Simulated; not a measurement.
Values are calculated unless marked as measured or tabulated.
Md48+, configuration [Kr] 4d10 4f7.

Code: a radial shooting solver on a logarithmic mesh with Libxc functionals. Model: scalar-relativistic Kohn-Sham, BLYP, spin-polarised, spherical densities, finite nucleus; open shells are filled with parallel spins first (spin-orbit coupling, left out, can overturn this in heavy ions); Fermi nuclear charge, rms radius 5.89 fm (estimated from 0.836 A^(1/3) + 0.57 fm).

Energy parts (Ry):
part                        energy
total                  -68287.4418
kinetic                 84516.3643
electron-nucleus      -167800.2848
Hartree                 15945.8973
exchange-correlation     -949.4186

Orbitals (lengths in bohr, moments of r in powers of bohr; r(90%) holds 90 % of the orbital's charge):
| orbital | occ. | eigenvalue (Ry) | r(90%) | <r> | <r^2> | <r^4> |
|---|---|---|---|---|---|---|
| 1s down | 1 | -10904.55 | 0.0221 | 0.01181 | 0.0001987 | 1.170e-07 |
| 1s up | 1 | -10904.55 | 0.0221 | 0.01181 | 0.0001987 | 1.170e-07 |
| 2s up | 1 | -2241.895 | 0.0777 | 0.04949 | 0.002929 | 0.00001523 |
| 2s down | 1 | -2241.861 | 0.0777 | 0.04949 | 0.002929 | 0.00001522 |
| 2p up | 3 | -1825.009 | 0.0779 | 0.04749 | 0.002772 | 0.00001544 |
| 2p down | 3 | -1824.974 | 0.0779 | 0.04749 | 0.002772 | 0.00001543 |
| 3s up | 1 | -695.8788 | 0.188 | 0.1277 | 0.01869 | 0.0005268 |
| 3s down | 1 | -694.9782 | 0.188 | 0.1275 | 0.01866 | 0.0005250 |
| 3p up | 3 | -582.1727 | 0.200 | 0.1339 | 0.02082 | 0.0006750 |
| 3p down | 3 | -581.1785 | 0.200 | 0.1337 | 0.02077 | 0.0006723 |
| 3d up | 5 | -498.1227 | 0.189 | 0.1223 | 0.01744 | 0.0005238 |
| 3d down | 5 | -497.3434 | 0.188 | 0.1221 | 0.01739 | 0.0005207 |
| 4s up | 1 | -288.3704 | 0.378 | 0.2656 | 0.07951 | 0.008885 |
| 4s down | 1 | -287.0680 | 0.378 | 0.2660 | 0.07971 | 0.008931 |
| 4p up | 3 | -249.3226 | 0.410 | 0.2861 | 0.09272 | 0.01222 |
| 4p down | 3 | -248.1458 | 0.411 | 0.2866 | 0.09302 | 0.01230 |
| 4d up | 5 | -216.5102 | 0.422 | 0.2891 | 0.09568 | 0.01350 |
| 4d down | 5 | -215.3386 | 0.423 | 0.2898 | 0.09610 | 0.01362 |
| 4f up | 7 | -186.0594 | 0.402 | 0.2689 | 0.08221 | 0.01075 |
| 4f down | 0 | -184.6480 | 0.404 | 0.2697 | 0.08277 | 0.01092 |

The highest occupied level is 4f up at -2531.5 eV. For comparison, the ionisation energy in NIST's Atomic Spectra Database is 2480 eV (theoretical). In exact Kohn-Sham theory the highest level is minus the ionisation energy, but local and semilocal functionals leave it too shallow, through self-interaction and a potential that decays too fast; potentials with the right tail come closer.

Time and hardware: the run behind this took 0.22 s on one thread (processor not recorded).
